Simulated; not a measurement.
Values are calculated unless marked as measured or tabulated.
Tc IV, 40 electrons, occupied as [Ar] 3d10 4s1 4p6 4d4 5d1 (not the ground configuration). Level of theory: scalar-relativistic Kohn-Sham, r2SCAN, spin-polarised, spherical densities, finite nucleus; open shells are filled with parallel spins first (spin-orbit coupling, left out, can overturn this in heavy ions); meta-GGA in the generalised Kohn-Sham scheme; Fermi nuclear charge, rms radius 4.4112 fm (a radial shooting solver on a logarithmic mesh with Libxc functionals).

Normalised radial functions P(r) = r R(r), r in bohr:

r          3d up  4s down
0.001572  0.0000   0.0558
0.001815  0.0000   0.0633
0.002096  0.0000   0.0716
0.002441  0.0000   0.0815
0.002819  0.0001   0.0918
0.003281  0.0001   0.1038
0.00379   0.0001   0.1162
0.004377  0.0002   0.1296
0.005095  0.0003   0.1447
0.005884  0.0004   0.1598
0.006795  0.0006   0.1753
0.007911  0.0009   0.1917
0.009136  0.0014   0.2067
0.01055   0.0021   0.2203
0.01228   0.0032   0.2323
0.01419   0.0047   0.2400
0.01651   0.0072   0.2426
0.01907   0.0106   0.2381
0.02203   0.0155   0.2249
0.02564   0.0232   0.1995
0.02961   0.0336   0.1628
0.0342    0.0485   0.1125
0.03982   0.0706   0.0445
0.04598   0.0999  -0.0329
0.0531    0.1398  -0.1196
0.06182   0.1966  -0.2144
0.0714    0.2674  -0.2983
0.08312   0.3635  -0.3676
0.09599   0.4771  -0.4012
0.1109    0.6133  -0.3903
0.1291    0.7798  -0.3197
0.149     0.9534  -0.1935
0.1721    1.1331  -0.0173
0.2004    1.3143   0.2008
0.2314    1.4601   0.4027
0.2694    1.5665   0.5640
0.3111    1.6036   0.6241
0.3593    1.5669   0.5632
0.4183    1.4475   0.3590
0.4831    1.2688   0.0552
0.5579    1.0465  -0.3069
0.6495    0.7942  -0.6824
0.7501    0.5665  -0.9639
0.8663    0.3749  -1.1203
1.009     0.2207  -1.1290
1.165     0.1200  -1.0078
1.356     0.0555  -0.7926
1.566     0.0233  -0.5634
1.808     0.0084  -0.3567
2.105     0.0024  -0.1918
2.431     0.0006  -0.0919
2.808     0.0001  -0.0375
3.269     0.0000  -0.0120
3.775     0.0000  -0.0033
4.36      0.0000  -0.0007
5.076     0.0000  -0.0001
5.862     0.0000  0.0000
6.824     0.0000  0.0000
7.881     0.0000  0.0000
9.102     0.0000  0.0000
10.6      0.0000  0.0000
12.24     0.0000  0.0000

3d up: eigenvalue -296.31 eV, 0 radial nodes, <r> = 0.399 bohr, 90 % of the charge inside 0.635 bohr. 4s down (empty): eigenvalue -111.72 eV, 3 radial nodes at r = 0.0434, 0.174, 0.494 bohr, <r> = 1.04 bohr, 90 % of the charge inside 1.51 bohr.

Run time: the calculation behind this took 0.29 s of wall time on one thread (processor not recorded).
